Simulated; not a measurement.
```yaml
crystal:
  periodic: [false, false, false]
  atoms:
    - {symbol: Ge, position_ang: [-0.633249, -0.729576, 2.115621]}
    - {symbol: Ge, position_ang: [2.135405, -0.689651, -0.686995]}
    - {symbol: Ge, position_ang: [-0.631137, 2.114334, -0.735003]}
    - {symbol: P, position_ang: [-1.881487, 0.675638, 0.672671]}
    - {symbol: Ge, position_ang: [0.704240, 0.634898, -2.136771]}
    - {symbol: Ge, position_ang: [0.703216, -2.135321, 0.640967]}
    - {symbol: H, position_ang: [-1.734725, -1.393537, 2.952916]}
    - {symbol: H, position_ang: [0.136466, 0.325001, 2.923731]}
    - {symbol: H, position_ang: [3.095262, -1.537607, -1.532235]}
    - {symbol: H, position_ang: [2.906406, 0.251480, 0.251827]}
    - {symbol: H, position_ang: [-1.731382, 2.951454, -1.401232]}
    - {symbol: H, position_ang: [0.139027, 2.923743, 0.318236]}
    - {symbol: H, position_ang: [-2.714691, -0.134057, -0.135726]}
    - {symbol: H, position_ang: [-2.829584, 1.421094, 1.415733]}
    - {symbol: H, position_ang: [-0.305209, -0.236950, -2.901214]}
    - {symbol: H, position_ang: [1.474320, 1.553063, -3.095807]}
    - {symbol: H, position_ang: [-0.305578, -2.902431, -0.229285]}
    - {symbol: H, position_ang: [1.472701, -3.091555, 1.562556]}
basis:
  gaussian: {orbitals: def2-TZVP}
total_charge: 1
magnetization: {spin_polarized: true, initial_magnetization: 2}
hamiltonian: {xc: pbe0, dispersion: d4}
scf: {omitted_lower_state_checks: [starts]}
output: {orbitals: {seedname: orbitals}}
```

```sh
$ dft run in.yaml --threads 4 --pin off --events-out ev --progress --plain --max-ram 4787MiB
```

(1) Does this run fit into the memory that it is given?

Answers

(1) No. It has 349 basis functions, and the program plans for 6 GiB where 5 GiB are given.

The PBE0-D4/def2-TZVP single point behind this (18 atoms in its input) lasted 4.4 s of wall time on 4 threads of Arm Neoverse V2. The host was shared, and the program was a development build.
